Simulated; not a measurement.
Exchange energies: the exact (Fock) value of the Kohn-Sham orbitals and density-functional approximations, as 100 (|E| - |E exact|)/|E exact|, negative where the magnitude is too small. Species: Ir62+ [Ne] 3s2 3p3; Ca [Ar] 4s2; Rb+ [Kr]; Mn [Ar] 3d5 4s2; Kr3+ [Ar] 3d10 4s2 4p3. Calculated with a radial shooting solver on a logarithmic mesh with Libxc functionals: non-relativistic Kohn-Sham, LDA (Slater exchange, Perdew-Wang correlation), spin-polarised, spherical densities, point nucleus. Every spin shell is full or empty, so the densities are truly spherical. Functionals are evaluated on that one density, not self-consistently.

| functional | Ir62+ | Ca | Rb+ | Mn | Kr3+ |
|---|---|---|---|---|---|
| exact (hartree) | -152.863 | -35.1351 | -97.6457 | -50.8170 | -92.6819 |
| LDA | -6.87 | -7.33 | -5.47 | -6.39 | -5.53 |
| PBE | -0.45 | -0.46 | -0.42 | -0.23 | -0.38 |
| revPBE | -0.10 | -0.13 | -0.24 | +0.04 | -0.19 |
| OPTX | +0.56 | +0.17 | +0.91 | +0.65 | +0.93 |
| AM05 | -6.05 | -6.51 | -5.03 | -5.73 | -5.06 |
| SOGGA | -3.05 | -3.26 | -2.52 | -2.76 | -2.51 |
| G96 | +0.35 | +0.15 | +0.34 | +0.44 | +0.37 |
| EV93 | +0.74 | +0.90 | -0.06 | +0.70 | +0.05 |
| APBE | +0.55 | +0.61 | +0.41 | +0.75 | +0.46 |
| revTPSS | -0.70 | -0.54 | -0.82 | -0.47 | -0.78 |
| SCAN | +0.22 | +0.28 | +0.26 | +0.41 | +0.27 |
| Tao-Mo | -0.43 | -0.22 | -0.68 | -0.23 | -0.64 |

Time and hardware: 5 timed runs behind this needed 0.16 to 0.26 s of wall time each (median 0.23 s), on one thread (processor not recorded).
